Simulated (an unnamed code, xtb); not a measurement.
**Two isomers of C4H7FGe**

We compare X, `C=C(F)/C=[CH]/[GeH3]`, a singlet, with Y, `C=C/C(F)=[CH]\[GeH3]`, a singlet. Both are isolated molecules in the gas phase, relaxed with PBE0-D3(BJ)/def2-SVP; the shapes shown needn't be the lowest conformers.

X (Å):

```yaml
atoms:
  - { symbol: C, position_ang: [-2.2931, -1.9965, -0.3412] }
  - { symbol: C, position_ang: [-2.2265, -1.1389, 0.6822] }
  - { symbol: C, position_ang: [-1.0656, -0.3412, 1.0510] }
  - { symbol: C, position_ang: [-1.0389, 0.5102, 2.0896] }
  - { symbol: F, position_ang: [-3.2927, -0.9609, 1.4679] }
  - { symbol: Ge, position_ang: [0.5155, 1.5606, 2.5631] }
  - { symbol: H, position_ang: [-3.2085, -2.5538, -0.5433] }
  - { symbol: H, position_ang: [-1.4252, -2.1436, -0.9836] }
  - { symbol: H, position_ang: [-0.1888, -0.4827, 0.4098] }
  - { symbol: H, position_ang: [-1.9493, 0.6060, 2.6923] }
  - { symbol: H, position_ang: [0.9747, 1.2230, 3.9940] }
  - { symbol: H, position_ang: [1.6439, 1.2383, 1.5669] }
  - { symbol: H, position_ang: [0.1845, 3.0637, 2.5051] }
```

Y (Å):

```xyz
13

C    -2.5042   -2.1799    1.1130
C    -1.6908   -1.1181    1.0677
C    -1.4761   -0.2161    2.1897
C    -0.6809    0.8641    2.2208
F    -2.1738   -0.5486    3.2834
Ge    0.3999    1.5009    0.7471
H    -2.6334   -2.8287    0.2444
H    -3.0597   -2.4234    2.0215
H    -1.1392   -0.8836    0.1524
H    -0.6541    1.4176    3.1645
H     1.4192    0.4325    0.3062
H    -0.4771    1.8566   -0.4691
H     1.1517    2.7568    1.2150
```

**Question.** Estimate E(Y) − E(X) at the level CCSD(T)/def2-SVP + ΔMP2/def2-TZVPP.

**Answer.** Too close to call at this level: CCSD(T)/def2-SVP + ΔMP2/def2-TZVPP gives E(Y) − E(X) = −0.003 eV.

Level by level:

```
                             level              geometry  E(Y) − E(X) (eV)  departure from the last row (eV)  job, with rough time for the two
                          GFN2-xTB              GFN2-xTB              −0.093                            −0.090                      optimisation
                         HF/STO-3G              GFN2-xTB              −0.007                            −0.004               single point, 1.9 s
                r2SCAN-D4/def2-SVP              GFN2-xTB              −0.046                            −0.043                single point, 11 s
              PBE0-D3(BJ)/def2-SVP  PBE0-D3(BJ)/def2-SVP              +0.001                            +0.004             optimisation, 5.4 min
                       HF/def2-SVP  PBE0-D3(BJ)/def2-SVP              +0.029                            +0.032           part of the CCSD(T) run
                      MP2/def2-SVP  PBE0-D3(BJ)/def2-SVP              −0.001                            +0.002           part of the CCSD(T) run
                  CCSD(T)/def2-SVP  PBE0-D3(BJ)/def2-SVP              +0.002                            +0.005                      single point
CCSD(T)/def2-SVP + ΔMP2/def2-TZVPP  PBE0-D3(BJ)/def2-SVP              −0.003                                               single point, 4.4 min
```

As drawn, both hold the same kinds of bond in the same numbers.

The largest departure from CCSD(T)/def2-SVP + ΔMP2/def2-TZVPP is that of GFN2-xTB, 0.090 eV. The last row adds to CCSD(T) the change of the MP2 difference between the two basis sets, here −0.005 eV.

With thermal terms from frequencies at re-optimised GFN2-xTB minima (ideal gas, soft modes damped towards free rotors, one conformer each, 298.15 K, 1 atm): on the last row, ΔE + ΔZPE = +0.001, ΔH = −0.001, ΔG = +0.008 eV.

The correlated steps freeze 14 core orbitals; the filled d shell of Ge is correlated, in a basis made for valence electrons. Run with the unnamed code, xtb 6.7.1; the last row on 2 threads of AMD EPYC (Zen 3) on a shared host.
